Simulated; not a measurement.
`C=[CH][Al]([F])[F]` + H₂ → `C=[CH][AlH][F]` + H–F at 400 K and 1 bar (hydrogenolysis of the Al–F bond).

Gas-phase electronic energies from the program, PBE0-D4/def2-TZVP geometries. CCSD(T)/CBS adds triple-zeta CCSD(T) − MP2 to the extrapolated MP2 energy (def2 sets, frozen cores). This one scheme is used for every species. Each species was taken in one conformer, which may not be the lowest.

```tsv
species	CCSD(T)/CBS energy (Eh)	H − E (kJ/mol)	S (J/(mol·K))
`C=[CH][Al]([F])[F]`	-519.65388	153.4	362.8
H₂	-1.17544	38.0	139.0
`C=[CH][AlH][F]`	-420.36993	160.9	339.0
H–F	-100.39570	36.5	182.2
```

H − E and S are ideal-gas, rigid-rotor, harmonic terms from PBE0-D4/def2-TZVP, for one conformer and one mirror image of each species. For small species the MP2-based limit differs from directly extrapolated CCSD(T) by up to some mEh (0.8 for H₂); such offsets cancel only in part. 1 Eh = 2625.50 kJ/mol, R = 8.31446 J/(mol·K).

By hand: ΔE, ΔH, ΔS and ΔG.

ΔE = (-420.36993) + (-100.39570) − (-519.65388) − (-1.17544) = 0.06369 Eh = 167.2 kJ/mol. Δ(H − E) = 160.9 + 36.5 − 153.4 − 38.0 = 6.0, so ΔH = 173.2 kJ/mol. ΔS = 339.0 + 182.2 − 362.8 − 139.0 = 19.4 J/(mol·K). ΔG = 173.2 − 400 × (19.4)/1000 = 165.4 kJ/mol.

By hand: the equilibrium constant, and the temperature at which ΔG would vanish if ΔH and ΔS stayed fixed.

log₁₀ K = −ΔG/(RT ln 10) = -21.6. ΔG = 0 at ΔH/ΔS = 8928 K, far beyond where these terms or the molecules hold.

ΔH outweighs TΔS. A doubt of 5 kJ/mol in ΔE shifts log₁₀ K by 0.7 here. Other conformers and mirror images would add mixing entropy, several J/(mol·K) or more a flexible species. These are equilibria of isolated gas molecules and say nothing of rates. Largest T1 diagnostic: 0.013 (customary marks: 0.02 for closed shells, 0.045 for open ones).

Wall-clock times of runs on species here (2 to 8 atoms): PBE0-D4/def2-TZVP relaxation (4 runs), 0.15 to 22 s each; PBE0-D4/def2-TZVP vibrational analysis (4 runs), 0.15 s to 1.9 min each. They ran on 2 threads (processor not recorded). The program was a development build.
